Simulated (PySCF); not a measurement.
Job file and geometry (Å, from GFN2-xTB) of an NMR shielding run on `F[C@@H](Cl)[Ge]([F])([F])[F]`, CHClF4Ge, GIAO PBE0/pcSseg-1 NMR shielding, non-relativistic, gas phase (PySCF 2.14.0, density-fitted response routines); density fitting, a coarse starting grid and PySCF grid level 2 are the driver's defaults:

```
$ OMP_NUM_THREADS=1 python probes_run.py task.json out

{"job": {"kind": "nmr", "xc": "PBE0", "basis": "pcSseg-1"}, "charge": 0, "multiplicity": 1}
F      1.298343     1.482829     0.559443
C      1.090957     0.306142    -0.051382
Cl     1.953238    -0.978023     0.775890
Ge    -0.924226    -0.139589    -0.032501
F     -1.273197    -1.303441    -1.257427
F     -1.522829    -0.877855     1.397810
F     -2.051263     1.131724    -0.330936
H      1.438034     0.387624    -1.085462
```

**Question.** Write the output of this run.

**Answer.** 
```
coarse grid: 42584 points
cycle   1  E = -2974.0090717961  dE =  8.119e-02  |g| = 1.416e+00  |ddm| = 2.873e+00
cycle   2  E = -2973.4474982525  dE =  5.616e-01  |g| = 2.363e+00  |ddm| = 2.173e+00
cycle   3  E = -2974.2665603700  dE = -8.191e-01  |g| = 1.987e-01  |ddm| = 1.480e+00
cycle   4  E = -2974.2714451115  dE = -4.885e-03  |g| = 8.913e-02  |ddm| = 1.743e-01
cycle   5  E = -2974.2724089690  dE = -9.639e-04  |g| = 1.415e-02  |ddm| = 5.908e-02
cycle   6  E = -2974.2724413070  dE = -3.234e-05  |g| = 5.362e-03  |ddm| = 1.413e-02
cycle   7  E = -2974.2724467561  dE = -5.449e-06  |g| = 9.538e-04  |ddm| = 4.014e-03
final grid: 87784 points
cycle   8  E = -2974.2722864800  dE =  8.834e-08  |g| = 1.496e-03  |ddm| = 1.468e-03
cycle   9  E = -2974.2722859255  dE =  5.545e-07  |g| = 2.447e-03  |ddm| = 2.071e-03
cycle  10  E = -2974.2722868194  dE = -8.938e-07  |g| = 8.180e-05  |ddm| = 1.251e-03
cycle  11  E = -2974.2722868206  dE = -1.193e-09  |g| = 2.028e-05  |ddm| = 8.429e-05
cycle  12  E = -2974.2722868206  dE = -5.184e-11  |g| = 4.722e-06  |ddm| = 1.704e-05
converged SCF energy = -2974.2722868206

GIAO shielding tensors (ppm)
atom      isotropic    diamagn.    paramagn.     s11        s22        s33       span
  0 F      338.118     471.469    -133.351    261.305    326.317    426.732    165.426
  1 C       77.472     245.533    -168.061     44.154     72.090    116.173     72.019
  2 Cl     699.786    1145.249    -445.463    390.536    737.312    971.511    580.975
  3 Ge    1441.883    2753.387   -1311.504   1391.630   1461.485   1472.533     80.903
  4 F      321.507     475.704    -154.197    261.798    293.526    409.197    147.399
  5 F      331.945     475.398    -143.453    268.040    314.369    413.425    145.385
  6 F      319.559     475.448    -155.889    251.687    295.672    411.318    159.631
  7 H       24.860      27.501      -2.642     22.921     24.187     27.470      4.549
```

Relativistic effects, spin–orbit coupling among them, are left out; they matter for Ge and for the light atoms bonded to it.

Size and cost of the density-fitted run: 155 basis functions, 36 s wall time on 1 thread of an Arm Neoverse N1, shared host; peak memory 0.68 GiB.
